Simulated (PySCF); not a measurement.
## EPR parameters of C7H7

C₇H₇ (doublet state).
SMILES with atom numbers: `[CH:1]=[C:2]=[C:3]=[CH:4][C:5](=[CH2:6])[CH3:7]` (hydrogens: H8 on C1; H9 on C4; H10, H11 on C6; H12, H13, H14 on C7)

Cartesian coordinates in Å at the GFN2-xTB level; atoms count from 1:
```xyz
14
C7H7 angstrom
C      3.6039    0.1375    0.7010
C      2.5183    0.3588    0.1687
C      1.3989    0.6278   -0.4535
C      0.2127    0.8341   -0.9621
C     -1.0444    0.4281   -0.3421
C     -2.2088    0.6891   -0.9349
C     -0.9481   -0.2824    0.9732
H      4.5003   -0.0750    1.1994
H      0.1172    1.3459   -1.9170
H     -2.2668    1.2001   -1.8813
H     -3.1455    0.3994   -0.4901
H     -1.9347   -0.5467    1.3446
H     -0.3535   -1.1890    0.8663
H     -0.4501    0.3519    1.7057
```

The hyperfine couplings belong to this conformer and change with its torsions.

Level of theory: UKS B3LYP, pcH-1 on C H, non-relativistic, mean-field spin-orbit, GIAO in PySCF. Geometry: GFN2-xTB, one conformer, isolated molecule. The geometry wasn't refined by DFT: couplings that depend on bond lengths, twists or pyramidal angles can differ widely from those at the functional's own minimum. The SCF solution wasn't tested for stability. ⟨S²⟩ is 0.783 where a pure state has 0.75.

```json
{"g1, g2, g3": "2.00145, 2.00216, 2.00289", "g_iso": "2.00217", "Form of g": "rhombic: the two nearest values differ by 49 % of g3 − g1", "⟨S²⟩": "0.7829 (exact 0.7500)", "α and β electrons": "25, 24", "Total energy": "-270.82037 Eh"}
```

Hyperfine couplings atom by atom, in MHz; T1 to T3 are the principal values of the dipolar part:

```tsv
atom	isotope	a_iso	T1	T2	T3	Mulliken spin population
C1	13C	56.6	-54.0	-30.9	84.9	0.66
C2	13C	-74.8	-21.7	-3.9	25.6	-0.29
C3	13C	71.5	-65.3	-44.3	109.6	0.74
C4	13C	-44.8	-16.5	5.8	10.7	-0.16
C5	13C	61.7	-6.5	-0.2	6.6	0.07
C6	13C	-5.2	-9.6	3.7	5.9	-0.06
C7	13C	-1.3	-0.7	-0.2	0.9	0.00
H8	1H	-50.5	-22.4	-3.1	25.5	-0.03
H9	1H	117.5	-3.9	-3.4	7.3	0.05
H10	1H	3.5	-2.4	-1.2	3.6	0.00
H11	1H	6.8	-1.3	-1.0	2.3	0.00
H12	1H	-0.3	-1.1	-0.9	2.0	0.00
H13	1H	2.8	-2.5	-1.9	4.4	0.00
H14	1H	2.8	-2.5	-1.9	4.4	0.00
```

Largest spin populations (Mulliken): C3 (+0.74), C1 (+0.66), C2 (-0.29) and C4 (-0.16).

Axes: g1 points within 1° of the C3–C4 bond.

Under fast tumbling the dipolar parts average out, and these isotropic splittings remain: 1 × 1H (H9, I = 1/2, 2 lines) with 4.19 mT, 1 × 1H (H8, I = 1/2, 2 lines) with 1.80 mT, 1 × 1H (H11, I = 1/2, 2 lines) with 0.24 mT, 1 × 1H (H10, I = 1/2, 2 lines) with 0.13 mT and 3 × 1H (H12/H13/H14, I = 1/2, 4 lines) with 0.06 mT.

Means are taken over nuclei equivalent by connectivity, which assumes that they swap fast.

The 13C coupling of C2 (-74.8 MHz) shows only in satellite lines or after enrichment, since that isotope makes up about 1.07 % of natural carbon.

Examples of negative spin density at the nucleus (bohr⁻³): C2 (-0.0665), C4 (-0.0399) and H8 (-0.0113).

Run time: the PySCF run behind this (14 atoms in its input) needed 53 s of wall time on one thread of Arm Neoverse V1, with a peak memory of 0.96 GiB. The host was shared with other jobs.
